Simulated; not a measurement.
Reactions of C$_{2}$H$_{7}$AlO$_{2}$ (`CO[CH2][AlH][OH]`).

Calculated with an electronic-structure code (gas phase, PBE0-D4/def2-TZVP geometries, no zero-point term in ΔE). CCSD(T)/CBS is the MP2 limit (def2-TZVPP, def2-QZVPP) plus CCSD(T) − MP2 in def2-TZVPP, frozen cores. This one scheme is used for every species, atoms too. Functionals use def2-TZVPP. Open shells (•) are unrestricted, without spin–orbit coupling. Spin–orbit coupling would lower the free atoms: a little for Al, C, O. Elements past krypton have def2 core potentials. For Ga, Se, Zr outer-core shells are correlated without core-valence functions, so the limit isn't a true one: a few kJ/mol of doubt a bond, and 10 to 20 or more in all where bonds break to atoms. Scalar relativity is left out up to krypton. One conformer a species, not always the lowest. Close contacts that the SMILES don't draw, and that count in the energies: Ga···O 2.22 Å in `CO[CH2][AlH][GaH2]`; Se···Al 2.72 Å in `[OH][AlH][CH2][SeH]`.

```json
{"reaction": "`CO[CH2][AlH][OH]` + CH₄ → `CO[CH2][AlH][CH3]` + H₂O", "CCSD(T)/CBS(def2) (kcal/mol)": "35.0"}
{"reaction": "`CO[CH2][AlH][OH]` + `BCB` → `B[CH2][AlH][OH]` + `BCOC`", "CCSD(T)/CBS(def2) (kcal/mol)": "-11.0"}
{"reaction": "`CO[CH2][AlH][OH]` + CH₃SH → `C[S][AlH][OH]` + `COC`", "CCSD(T)/CBS(def2) (kcal/mol)": "?"}
{"reaction": "`CO[CH2][AlH][OH]` + `[GaH3]` → `CO[CH2][AlH][GaH2]` + H₂O", "CCSD(T)/CBS(def2) (kcal/mol)": "?"}
{"reaction": "`CO[CH2][AlH][OH]` + H₂ → `CO[CH2][AlH2]` + H₂O", "CCSD(T)/CBS(def2) (kcal/mol)": "?"}
{"reaction": "`CO[CH2][AlH][OH]` + `COC` → `COCCOC` + `[OH][AlH2]`", "CCSD(T)/CBS(def2) (kcal/mol)": "0.3"}
{"reaction": "`CO[CH2][AlH][OH]` → Al• + 2 C• + 7 H• + 2 O•", "CCSD(T)/CBS(def2) (kcal/mol)": "1047.1"}
{"reaction": "`CO[CH2][AlH][OH]` + `NCF` → `N[CH](F)[AlH][OH]` + `COC`", "CCSD(T)/CBS(def2) (kcal/mol)": "1.7"}
{"reaction": "`CO[CH2][AlH][OH]` + H₂Se → `[OH][AlH][CH2][SeH]` + CH₃OH", "CCSD(T)/CBS(def2) (kcal/mol)": "-17.5"}
{"reaction": "`CO[CH2][AlH][OH]` + `[NH2][Zr]([F])([F])[F]` → `CO[CH2][AlH][F]` + `[NH2][Zr]([OH])([F])[F]`", "CCSD(T)/CBS(def2) (kcal/mol)": "-1.6"}
```

**Question.** Fill in the missing values. (An estimate is asked.)

**Answer.** Computed: `CO[CH2][AlH][OH]` + CH₃SH → `C[S][AlH][OH]` + `COC`: -32.2 kcal/mol; `CO[CH2][AlH][OH]` + `[GaH3]` → `CO[CH2][AlH][GaH2]` + H₂O: +20.1 kcal/mol; `CO[CH2][AlH][OH]` + H₂ → `CO[CH2][AlH2]` + H₂O: +28.4 kcal/mol.

Largest T1 diagnostic: 0.018, for Al•.

Wall times of runs on species here (2 to 16 atoms): PBE0-D4/def2-TZVPP single point (24 runs), 0.05 to 4.7 s each on 2 to 4 threads, plus one NVIDIA H100 GPU for 2 of the runs; PBE0-D4/def2-TZVP relaxation (24 runs), 0.15 to 49 s each on 2 to 4 threads, plus one NVIDIA H100 GPU for 2 of the runs; MP2/def2-QZVPP single point (16 runs), 4.9 to 31 s each on 2 to 4 threads, plus one NVIDIA H100 GPU for 2 of the runs; PBE0-D4/def2-TZVP vibrational analysis (22 runs), 0.15 s to 3.9 min each on 2 to 4 threads, plus one NVIDIA H100 GPU for 2 of the runs. They ran on various AMD EPYC, Arm Neoverse and Intel Xeon processors (where recorded). Some hosts and some GPUs were shared with other jobs. The program was a development build.
